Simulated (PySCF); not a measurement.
PySCF was given this input:
```python
from pyscf import gto, scf, dft

mol = gto.M(
    atom='''
Si    1.990211    0.488102   -0.275694
Si    0.029733   -0.831963   -0.187718
Si   -1.957022    0.312085    0.452843
H     3.427555    0.241644   -0.084158
H     2.003078    1.917550   -0.609494
H     0.090352   -1.378945   -1.557965
H     0.506348   -1.923927    0.684894
H    -3.047301   -0.656038    0.444103
H    -2.157227    1.388350   -0.516309
H    -1.703721    0.856233    1.786890
''',
    basis='def2-svp',
    charge=1,
    spin=0,
    verbose=4,
)

mf = dft.RKS(mol)
mf.xc = 'm062x'
mf.kernel()
```

Problem. Predict the HOMO-LUMO gap from M062X/def2-SVP in PySCF.

Solution. 6.17 eV

Problem. Predict the HOMO energy from M062X/def2-SVP.

Solution. -14.35 eV

Problem. Predict the total energy from M062X/def2-SVP.

Solution. -871.9980 Eh

Problem. What Mulliken (on the basis functions themselves) charges in atom order does M062X/def2-SVP give?

Solution. Si1 0.53, Si2 -0.01, Si3 0.27, H4 0.07, H5 0.04, H6 0.05, H7 0.05, H8 0.02, H9 -0.01, H10 -0.01

Problem. Roughly what does it cost on one core?

Solution. very roughly 11 core-seconds.
